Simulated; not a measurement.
`C[S][Sn][O][SiH3]` + `C[O][Hf]([NH2])([OH])[OH]` → `C[O][Hf]([NH2])([OH])[O][SiH3]` + `C[S][Sn][OH]`  (ligand exchange at the Si–O bond)

Calculated with an electronic-structure code (gas phase, PBE0-D4/def2-TZVP geometries, no zero-point term in ΔE). CBS: MP2 limit from def2 TZ/QZ plus the TZ coupled-cluster correction, frozen cores. Functionals use def2-TZVPP. def2 core potentials past Kr. For Hf, Sn outer-core shells are correlated without core-valence functions, which leaves a few kJ/mol of doubt a bond. Each species was taken in one conformer, which may not be the lowest.

| level | ΔE (kJ/mol) | difference from CCSD(T)/CBS |
| --- | --- | --- |
| LDA (SPW92) | -7.7 | 2.1 |
| PBE0-D4 | -9.5 | 0.3 |
| ωB97M-V | -10.6 | -0.8 |
| r2SCANh | -10.6 | -0.8 |
| BHLYP | -10.8 | -1.0 |
| RPA@PBE/def2-TZVPP | -14.2 | -4.4 |
| CCSD(T)/def2-SVP | -6.2 | 3.6 |
| HF/def2-TZVPP | -12.6 | -2.8 |
| SCS-MP2/def2-TZVPP | -12.3 | -2.5 |
| MP2/CBS(def2) | -8.2 | 1.6 |
| CCSD(T)/CBS | -9.8 | 0 |

Largest T1 diagnostic among the species: 0.016.

Leaving LDA and LC-ωPBE aside and taking each functional with its dispersion term where it has one, the values, not all of them listed here, spread over 3.8 kJ/mol, from B97M-V to BHLYP-D4. LDA lies +3.7 kJ/mol from PBE without D4. At CCSD(T), def2-SVP lies +3.6 kJ/mol from the extrapolated value and def2-TZVPP −2.8 kJ/mol.

CCSD(T)/CBS has its own doubt, a few kJ/mol and more with outer-core shells, so smaller differences from it don't rank the levels.

Wall-clock times of runs on species here (8 to 16 atoms): BHLYP-D4/def2-TZVPP single point (4 runs), 2.1 to 4.9 s each on 2 to 4 threads, plus one NVIDIA H100 GPU for 3 of the runs; PBE0-D4/def2-TZVP vibrational analysis (3 runs), 93 s to 2.5 min each on 2 to 4 threads, plus one NVIDIA H100 GPU for 2 of the runs. They ran on AMD EPYC 7R13 or Intel Xeon Platinum 8259CL (where recorded). Some hosts and some GPUs were shared, and the program was a development build.
